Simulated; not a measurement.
Results of a calculation; reference values are marked as such.
Species: U7+. Configuration: [Hg] 6p4 7p1 (not the ground configuration). Level of theory: scalar-relativistic Kohn-Sham, Wu-Cohen GGA, spin-unpolarised, spherical densities, point nucleus (a radial shooting solver on a logarithmic mesh with Libxc functionals).

Normalised radial functions P(r) = r R(r), r in bohr:

r	6d
0.0007418	0.0000
0.001013	0.0000
0.001373	0.0000
0.001876	0.0001
0.002543	0.0001
0.003474	0.0003
0.004708	0.0007
0.006432	0.0016
0.008718	0.0036
0.01191	0.0078
0.01614	0.0163
0.02205	0.0332
0.02988	0.0628
0.04083	0.1108
0.05533	0.1708
0.07559	0.2207
0.1024	0.2058
0.14	0.0694
0.1897	-0.1578
0.2591	-0.3142
0.3512	-0.1836
0.476	0.2007
0.6502	0.4821
0.8812	0.2708
1.204	-0.3510
1.632	-0.8221
2.229	-0.7544
3.021	-0.3681
4.127	-0.0834
5.593	-0.0077
7.641	-0.0002

6d (empty): eigenvalue -71.815 eV, 3 radial nodes at r = 0.155, 0.411, 1.02 bohr, <r> = 1.95 bohr, 90 % of the charge inside 2.76 bohr.

The calculation behind this took 0.26 s of wall time on one thread (processor not recorded).
